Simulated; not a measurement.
Geometry (Å), basis def2-TZVPD:
```xyz
4

F     -1.55804    -1.01360    -0.02059
C     -0.85471     0.02550    -0.01886
F     -1.49426     1.10467    -0.04674
Br     0.93140    -0.02779     0.02055
```

Output of a run of the program:

```
WARN dft: RAYON_NUM_THREADS=1 ignored (pool sized by the plan → 1); use --threads N
Functional definition: B3LYP
integrals: 0.09 GiB planned
1024 factors; their error is unknown
mean field: 0.82 GiB planned
mean field evaluation 1: about -76500.5952 eV, gradient 7.6e1 eV
mean field evaluation 2: about -76479.3702 eV, gradient 1.3e2 eV
mean field evaluation 4: about -76509.5876 eV, gradient 1.3e1 eV
mean field evaluation 8: about -76510.2326 eV, gradient 3.9e-1 eV
mean field evaluation 16: about -76510.2327 eV, gradient 3.8e-5 eV
mean field -76510.23266734 eV, -2811.6991900263 hartree, gradient 3.8e-5 eV, S^2 0.000000; 0 other end points of the search recorded, 0 dependent functions left out
the calculation of the forces begins
reference -76510.23287622 eV, -2811.6991977024 hartree; 29, 29 occupied and 145, 145 virtual orbitals, 1024 factors
Total energy: -76510.23287622 eV, -2811.6991977024 hartree
Atom 0 at    -1.558036    -1.013601    -0.020592 Å, force    -0.013401    -0.012230    -0.000131 eV/Å
Atom 1 at    -0.854710     0.025501    -0.018855 Å, force     0.013314    -0.000397     0.000294 eV/Å
Atom 2 at    -1.494260     1.104667    -0.046743 Å, force    -0.012641     0.013007    -0.000443 eV/Å
Atom 3 at     0.931398    -0.027789     0.020547 Å, force     0.012728    -0.000380     0.000281 eV/Å
Dipole moment:    -0.112155     0.003346    -0.002474 e Å
```

Write an input that produces this run.

This is not unique; one that fits is 
Input:
```yaml
crystal:
  periodic: [false, false, false]
  atoms:
    - {symbol: F, position_ang: [-1.55803598, -1.01360056, -0.02059180]}
    - {symbol: C, position_ang: [-0.85470957, 0.02550051, -0.01885510]}
    - {symbol: F, position_ang: [-1.49425997, 1.10466670, -0.04674259]}
    - {symbol: Br, position_ang: [0.93139774, -0.02778852, 0.02054686]}
basis:
  gaussian:
    orbitals: def2-TZVPD
hamiltonian:
  xc: {name: B3LYP}
total_charge: 1
output: {forces: true}
```
